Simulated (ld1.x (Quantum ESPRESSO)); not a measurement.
## Configuration tests for Se (ultrasoft)

ld1.x (Quantum ESPRESSO) 7.5 input, shortened:

```
&input
   title='Se', zed=34., rel=1, dft='PBE', iswitch=3,
   config='[Ar] 3d10 4s2 4p4'
 /
 &inputp
   pseudotype=3, tm=.true., lloc=-1, rcloc=0.55,
   nlcc=.false.,
   which_augfun='PSQ', rmatch_augfun_nc=.true.
 /
6
4S  1  0   2.00   0.00  1.35  1.65  0.0
4S  1  0   0.00  -0.70  1.35  1.65  0.0
4P  2  1   4.00   0.00  1.15  1.55  0.0
4P  2  1   0.00   1.90  1.15  1.55  0.0
3D  3  2  10.00   0.00  0.55  0.65  0.0
3D  3  2   0.00   0.15  0.55  0.65  0.0
 &test
   configts(1)='3d10 4s2 4p4'
 /
```

Energies are relative to the spin-unpolarised reference configuration 3d10 4s2 4p4; without spin polarisation the order of configurations can differ from experiment.

Its overlap operator is not positive definite in a basis up to 400 Ry (lowest eigenvalue s -0.12), so the file is unfit for use: the generalised eigenproblem breaks down once the basis is large enough, and its test numbers describe a broken file.

| valence configuration | charge | ΔE all-electron (eV) | error AE − PS (meV) |
| --- | --- | --- | --- |
| 3d10 4s2 4p3 | +1 | 10.845 | -1.9 |
| 3d10 4s2 4p2 | +2 | 31.193 | -5.6 |
| 3d10 4s2 4p1 | +3 | 62.061 | -7.7 |
| 3d10 4s2 4p4.3 | -0.3 | -1.593 | +0.3 |
| 3d9 4s2 4p4 | +1 | 64.091 | -176 |
| 3d10 4s2 4p3.5 | +0.5 | 4.310 | -0.7 |
| 3d10 4s2 4p0 | +4 | 104.245 | +7.3 |

Note: ghost state, extra bound levels that the all-electron valence spectrum of the same l lacks: p at -220.9 eV (s not tested). A true bound ghost makes a file unfit for plane-wave use.

The calculation behind this needed 5.1 s (wall time) on one thread (processor not recorded).
